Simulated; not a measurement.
Values are calculated unless marked as measured or tabulated.
At+, 84 electrons, occupied as [Hg] 6p4.

Level of theory: scalar-relativistic Kohn-Sham, PBE, spin-polarised, spherical densities, finite nucleus; open shells are filled with parallel spins first (spin-orbit coupling, left out, can overturn this in heavy ions); Fermi nuclear charge, rms radius 5.5391 fm (a radial shooting solver on a logarithmic mesh with Libxc functionals).

Energy parts (eV):
part                       energy
total                  -622040.77
kinetic                 710133.95
electron-nucleus      -1557473.81
Hartree                 236476.94
exchange-correlation    -11177.86

Orbitals (lengths in bohr, moments of r in powers of bohr; <r^-3> diverges for s and p1/2):
orbital  occ.  eigenvalue (eV)  <r^-3>      <r^2>   <1/r>       <r^4>
1s up       1        -95866.15       -  0.0003253   107.2   2.954e-07
1s down     1        -95866.11       -  0.0003253   107.2   2.954e-07
2s up       1        -17388.69       -   0.004911   25.21  0.00004198
2s down     1        -17388.68       -   0.004911   25.21  0.00004198
2p up       3        -14796.94   34170   0.004236   21.86  0.00003569
2p down     3        -14796.91   34170   0.004236   21.86  0.00003569
3s up       1        -4249.593       -    0.03151   9.337    0.001496
3s down     1        -4249.570       -    0.03151   9.337    0.001496
3p up       3        -3513.868    8038    0.03294   8.373    0.001698
3p down     3        -3513.841    8037    0.03294   8.373    0.001698
3d up       5        -2796.068   952.5    0.02731   7.833    0.001304
3d down     5        -2796.044   952.5    0.02731   7.833    0.001304
4s up       1        -1007.706       -     0.1489   4.040     0.03185
4s down     1        -1007.667       -     0.1489   4.040     0.03184
4p up       3        -766.6400    2018     0.1713   3.612     0.04308
4p down     3        -766.5983    2018     0.1713   3.612     0.04308
4d up       5        -497.7033   213.6     0.1903   3.255     0.05655
4d down     5        -497.6564   213.6     0.1903   3.255     0.05653
4f up       7        -203.4989   44.99     0.2071   2.883     0.08088
4f down     7        -203.4462   45.00     0.2071   2.883     0.08084
5s up       1        -195.3299       -     0.6961   1.741      0.6897
5s down     1        -195.2167       -     0.6961   1.741      0.6893
5p up       3        -125.8224   409.0     0.9013   1.498       1.189
5p down     3        -125.7127   409.1     0.9002   1.499       1.184
5d up       5         -48.6439   30.84      1.449   1.169       3.399
5d down     5         -48.3954   31.07      1.433   1.174       3.302
6s up       1         -28.3483       -      4.167  0.6684       25.73
6s down     1         -27.1457       -      4.122  0.6751       25.37
6p up       3         -15.0527   45.27      6.871  0.5133       73.05
6p down     1         -13.6826   45.24      7.040  0.5110       78.32

The highest occupied level is 6p down at -13.683 eV. The electron density at the nucleus is 3.807e+06 e/bohr^3 (large components only). The density falls to 0.001 e/bohr^3 at r = 4.32 bohr. Spin moment in Bohr magnetons: 2. Summed over all electrons, <r^2> = 63.85 bohr^2, which gives a Langevin (diamagnetic) susceptibility term of -50.6 x 10^-6 cm^3/mol. For comparison, the ionisation energy in NIST's Atomic Spectra Database is 17.88 eV (semi-empirical). In exact Kohn-Sham theory the highest level is minus the ionisation energy, but local and semilocal functionals leave it too shallow, through self-interaction and a potential that decays too fast; potentials with the right tail come closer.

Run time: the calculation behind this took 0.39 s (wall time) on one thread (processor not recorded).
